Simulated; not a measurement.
Results of a calculation; reference values are marked as such.
Ionisation ladder of cerium, from Ce XLV to Ce LVIII. Each ion is in the ground configuration listed by NIST, and IE = E(next ion) - E(this ion), with E = 0 for the bare nucleus. Code: a radial shooting solver on a logarithmic mesh with Libxc functionals. Model: scalar-relativistic Kohn-Sham, LDA (Slater exchange, VWN5 correlation), spin-polarised, spherical densities, finite nucleus; open shells are filled with parallel spins first (spin-orbit coupling, left out, can overturn this in heavy ions); Fermi nuclear charge, rms radius 4.8771 fm.

species    configuration  IE, Delta-SCF (eV)  -e(HOMO) (eV)     HOMO  IE, NIST (eV)    kind  error (eV)
Ce XLV      [Ne] 3s2 3p2              3506.2         3461.6    3p up           3570  theory       -63.8
Ce XLVI     [Ne] 3s2 3p1              3596.8         3552.8    3p up           3672  theory       -75.2
Ce XLVII        [Ne] 3s2              3874.5         3835.5       3s           3865  theory        +9.5
Ce XLVIII       [Ne] 3s1              3971.5         3932.6    3s up           3963  theory        +8.5
Ce XLIX             [Ne]              9168.5         9047.8       2p           9020  theory      +148.5
Ce L        [He] 2s2 2p5              9415.3         9295.3  2p down           9269  theory      +146.3
Ce LI       [He] 2s2 2p4              9657.9         9540.6  2p down           9545  theory      +112.9
Ce LII      [He] 2s2 2p3              9987.5         9861.6    2p up           9803  theory      +184.5
Ce LIII     [He] 2s2 2p2             10243.4        10118.3    2p up          10542  theory      -298.6
Ce LIV      [He] 2s2 2p1             10494.9        10372.6    2p up          10840  theory      -345.1
Ce LV           [He] 2s2             11221.7        11128.7       2s          11210  theory       +11.7
Ce LVI          [He] 2s1             11467.6        11374.0    2s up        11459.9  theory        +7.7
Ce LVII             [He]               46899          46524       1s        46840.3  theory       +58.5
Ce LVIII             1s1               47950          47572    1s up        47965.9  theory       -16.2

Reference values: NIST Atomic Spectra Database (exp. = measured, semi-emp. = semi-empirical, theory = theoretical value adopted there). The ionisation energy per charge of the ion left behind rises most, in proportion, at Ce LVII ([He]), from 204.78 to 822.79 eV. Open shells are spherical and high-spin; term and fine-structure splittings are not resolved. Spin-orbit splitting is averaged out at the scalar-relativistic level.

Time and hardware: 14 timed runs behind this took 0.05 to 0.14 s of wall time each (median 0.095 s), on one thread (processor not recorded).
